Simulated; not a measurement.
Reactions of CH7GaN2O, SMILES `N[CH2][Ga]([NH2])[OH]`.

Program: an electronic-structure code. Geometries: PBE0-D4/def2-TZVP. ΔE: electronic, gas phase. CCSD(T)/CBS adds triple-zeta CCSD(T) − MP2 to the extrapolated MP2 energy (def2 sets, frozen cores). This one scheme is used for every species. DFT in def2-TZVPP. B3LYP here is the variant with VWN-RPA as its local correlation; programs differ in this. For Ga, Ge outer-core shells are correlated without core-valence functions, which leaves a few kJ/mol of doubt a bond. Scalar relativity is left out up to krypton. One conformer a species, not always the lowest.

```csv
reaction,B3LYP-D4 (kJ/mol),MP2/CBS(def2) (kJ/mol),CCSD(T)/CBS(def2) (kJ/mol)
`N[CH2][Ga]([NH2])[OH]` + `[CH3][GeH]([F])[SH]` → `[CH3][Ga]([NH2])[OH]` + `N[CH2][GeH]([F])[SH]`,-6,-10,-8
`N[CH2][Ga]([NH2])[OH]` + `O[SiH](O)F` → `NCO[SiH](O)F` + `[NH2][GaH][OH]`,27,42,36
`N[CH2][Ga]([NH2])[OH]` + `CN(C)BN` → `C[N](C)[Ga]([NH2])[OH]` + `NBCN`,61,56,55
`N[CH2][Ga]([NH2])[OH]` + `NB(O)O` → `[NH2][Ga]([NH2])[OH]` + `NCB(O)O`,27,19,19
`N[CH2][Ga]([NH2])[OH]` + CH₃SH → `[NH2][GaH][OH]` + `CSCN`,1,1,3
`N[CH2][Ga]([NH2])[OH]` + `N[SiH3]` → `NCN[SiH3]` + `[NH2][GaH][OH]`,26,34,31
```

Largest T1 diagnostic: 0.014, for `[NH2][GaH][OH]`.

Wall times of runs on species here: PBE0-D4/def2-TZVP vibrational analysis (12 runs), 7.5 s to 3.2 min each. They ran on 2 to 4 threads of various Arm Neoverse and Intel Xeon processors (where recorded). Some shared hosts; development build.
